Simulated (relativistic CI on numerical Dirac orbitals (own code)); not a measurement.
# Line list: Electric-dipole lines, Es32+

Method of calculation: Dirac-Coulomb-Breit CI, KLI orbitals optimised for each configuration, QED by a radiative potential, unscaled Slater integrals (own radial code, finite nucleus).

Configurations in the expansion (outside the closed core [Kr] 4d10): 4f14 5s2 5p5, 4f14 5s 5p6, 4f14 5s2 5p4 5d, 4f14 5s 5p5 5d, 4f14 5s2 5p4 5f, 4f14 5s2 5p4 5g, 4f14 5s 5p5 5f, 4f13 5s2 5p6, 4f14 5p6 5d, 4f14 5s2 5p4 6s, 4f14 5s 5p4 5d2, 4f14 5s2 5p3 5d 5f, 4f14 5s 5p5 5g. Double excitations out of closed p, d and f shells are left out; levels of such configurations are missing from the list, as are those of other unlisted configurations, and high levels can miss mixing partners.

```
λ vac (nm)                          Lower                             Upper   A (s⁻¹)  log gf  S velocity/length
    3.5787       4f14 5s2 5p5 2P°_1/2 [2]      4f14 5s2 5p4 6s 2D_3/2 [167]  1.94e+12    0.17               0.90
    3.6055       4f14 5s2 5p5 2P°_3/2 [1]       4f14 5s2 5p4 6s 2P_3/2 [53]  2.90e+12    0.35               0.91
    5.0533       4f14 5s2 5p5 2P°_3/2 [1]       4f14 5s2 5p4 5d 2P_3/2 [21]  2.84e+12    0.64               0.80
    5.0546       4f14 5s2 5p5 2P°_3/2 [1]       4f14 5s2 5p4 5d 2S_1/2 [20]  3.95e+12    0.48               0.85
    5.0570       4f14 5s2 5p5 2P°_3/2 [1]       4f14 5s2 5p4 5d 2D_5/2 [19]  3.03e+12    0.84               0.85
    5.0924       4f14 5s2 5p5 2P°_1/2 [2]       4f14 5s2 5p4 5d 2D_3/2 [57]  2.35e+12    0.56               0.84
    5.8573     4f14 5s2 5p4 5d 4F_9/2 [9]       4f14 5s 5p5 5d 2F°_7/2 [56]  9.79e+11    0.61               1.09
    5.8576     4f14 5s2 5p4 5d 2F_7/2 [6]       4f14 5s 5p5 5d 2F°_5/2 [48]  1.07e+12    0.52               1.09
    6.0369    4f14 5s2 5p4 5d 2D_5/2 [11]       4f14 5s 5p5 5d 2D°_5/2 [58]  1.10e+12    0.56               1.14
    6.0416     4f14 5s2 5p4 5d 2D_3/2 [7]       4f14 5s 5p5 5d 2F°_5/2 [48]  7.34e+11    0.38               1.08
    6.1087     4f14 5s2 5p4 5d 4D_5/2 [4]       4f14 5s 5p5 5d 4D°_5/2 [44]  7.40e+11    0.40               1.06
    6.1406     4f14 5s2 5p4 5d 2F_7/2 [8]       4f14 5s 5p5 5d 2D°_5/2 [50]  6.86e+11    0.37               1.15
    6.1441     4f14 5s2 5p4 5d 2F_7/2 [6]       4f14 5s 5p5 5d 4F°_7/2 [45]  7.48e+11    0.53               1.14
    6.2971     4f14 5s2 5p4 5d 4F_9/2 [9]       4f14 5s 5p5 5d 4F°_9/2 [49]  7.29e+11    0.64               1.16
    6.8116    4f14 5s2 5p4 5d 4F_5/2 [17]      4f14 5s2 5p4 5f 4G°_7/2 [67]  7.60e+11    0.63               1.12
    6.8215    4f14 5s2 5p4 5d 2G_7/2 [18]      4f14 5s2 5p4 5f 2H°_9/2 [69]  8.73e+11    0.78               1.14
    6.8715     4f14 5s2 5p4 5d 2F_7/2 [6]      4f14 5s2 5p4 5f 4G°_9/2 [34]  7.01e+11    0.70               1.14
    6.9540     4f14 5s2 5p4 5d 4D_5/2 [4]      4f14 5s2 5p4 5f 4F°_7/2 [32]  4.02e+11    0.37               1.11
    7.3612    4f14 5s2 5p4 5d 4D_7/2 [22]      4f14 5s2 5p4 5f 4F°_9/2 [70]  8.43e+11    0.84               1.07
    7.4246    4f14 5s2 5p4 5d 2G_9/2 [25]     4f14 5s2 5p4 5f 2H°_11/2 [75]  7.91e+11    0.89               1.14
    7.4248    4f14 5s2 5p4 5d 2F_7/2 [27]      4f14 5s2 5p4 5f 2G°_9/2 [86]  6.97e+11    0.76               1.14
    7.4281     4f14 5s2 5p4 5d 4F_9/2 [9]     4f14 5s2 5p4 5f 4G°_11/2 [36]  8.08e+11    0.90               1.13
    7.4584     4f14 5s2 5p4 5d 2F_7/2 [8]      4f14 5s2 5p4 5f 2G°_9/2 [35]  5.22e+11    0.64               1.12
    7.4725    4f14 5s2 5p4 5d 2D_5/2 [11]      4f14 5s2 5p4 5f 2F°_7/2 [42]  4.73e+11    0.50               1.10
    7.6337       4f14 5s2 5p5 2P°_1/2 [2]       4f14 5s2 5p4 5d 2P_1/2 [29]  1.75e+12    0.49               0.72
    7.6715   4f14 5s2 5p4 5f 4G°_9/2 [34]  4f14 5s2 5p3 5d 5f 4G_11/2 [190]  6.18e+11    0.82               0.74
    7.7750  4f14 5s2 5p4 5f 4G°_11/2 [36]     4f14 5s2 5p4 5g 4H_13/2 [194]  8.62e+11    1.04               0.79
    7.8202       4f14 5s2 5p5 2P°_1/2 [2]       4f14 5s2 5p4 5d 2D_3/2 [28]  1.16e+12    0.63               0.77
    7.9026       4f14 5s2 5p5 2P°_3/2 [1]       4f14 5s2 5p4 5d 2D_5/2 [13]  9.87e+11    0.74               0.79
    8.0534       4f14 5s2 5p5 2P°_3/2 [1]       4f14 5s2 5p4 5d 2P_3/2 [12]  7.07e+11    0.44               0.70
```

Terms are leading LS components. Brackets give the number of a level in order of energy, since labels repeat. The list gives strong lines, with weight on those to low levels, among the lowest 200 of 748 levels, so that lines to higher ones, which can be the strongest, are missing. Levels whose partners in the same complex of configurations lie outside the list can be far off, and so can their lines. Rates are taken at the computed energies, electric ones in the length gauge. A velocity-to-length ratio far from 1 marks an uncertain rate.

At this charge energies of transitions that change n are usually good to better than 1 %, and those within a shell (Δn = 0) to a few per cent.

LS names give the leading component of a level, which can be under half, so a name can repeat, a term be missing and a line seem to break the LS rules.

The calculation behind this took 1.9 s (wall time) on one thread of Intel Xeon Platinum 8259CL (Skylake/Cascade Lake). The host was shared with other jobs, which can slow a run.
